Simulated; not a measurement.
Cd III, 46 electrons, occupied as [Kr] 4d9.5 5s0.5 (fractional occupations, a model configuration).

Method: scalar-relativistic Kohn-Sham, PBE, spin-polarised, spherical densities, point nucleus; open shells are filled with parallel spins first (spin-orbit coupling, left out, can overturn this in heavy ions); computed with a radial shooting solver on a logarithmic mesh with Libxc functionals.

Energy parts (hartree):
| part | energy |
|---|---|
| total | -5593.51035 |
| kinetic | 5820.62185 |
| electron-nucleus | -13488.41347 |
| Hartree | 2227.98293 |
| exchange-correlation | -153.70166 |

Orbitals (lengths in bohr, moments of r in powers of bohr; r(max) is where P^2 peaks; r(90%) holds 90 % of the orbital's charge):
orbital  occ.  eigenvalue (hartree)   r(max)      <r^4>   <1/r>  r(90%)
1s up       1             -975.6055  0.01968  4.064e-06   50.64  0.0546
1s down     1             -975.6049  0.01968  4.064e-06   50.64  0.0546
2s up       1             -145.5209   0.1112  0.0007173   11.52   0.203
2s down     1             -145.5169   0.1112  0.0007173   11.52   0.203
2p up       3             -130.6539  0.08899  0.0005148   11.11   0.187
2p down     3             -130.6507  0.08898  0.0005148   11.11   0.187
3s up       1             -27.77144   0.3239    0.03299   4.063   0.527
3s down     1             -27.76904   0.3239    0.03298   4.063   0.527
3p up       3             -22.89497   0.3171    0.03517   3.869   0.537
3p down     3             -22.89228   0.3171    0.03515   3.869   0.537
3d up       5             -15.26516   0.2658    0.03312   3.642   0.529
3d down     5             -15.26131   0.2658    0.03310   3.642   0.529
4s up       1              -4.69122   0.7952      1.143   1.574    1.27
4s down     1              -4.67575   0.7950      1.140   1.574    1.27
4p up       3              -3.25715   0.8450      1.724   1.419    1.41
4p down     3              -3.24077   0.8448      1.717   1.420    1.41
4d up       5              -1.20648   0.9755      6.247   1.084    1.94
4d down   4.5              -1.18700   0.9745      6.174   1.087    1.93
5s up     0.5              -0.82813    2.123      66.95  0.5276    3.54
5s down     0              -0.80274    2.127      66.71  0.5271    3.54
5p up       0              -0.57256    2.552      148.7  0.4283    4.34
5p down     0              -0.54734    2.562      147.2  0.4290    4.31

The highest occupied level is 5s up at -22.535 eV. Summed over all electrons, <r^2> = 31.25 bohr^2, which gives a Langevin (diamagnetic) susceptibility term of -24.8 x 10^-6 cm^3/mol. Spin moment in Bohr magnetons: 1.

Timing: the calculation behind this took 0.3 s on one thread (processor not recorded).
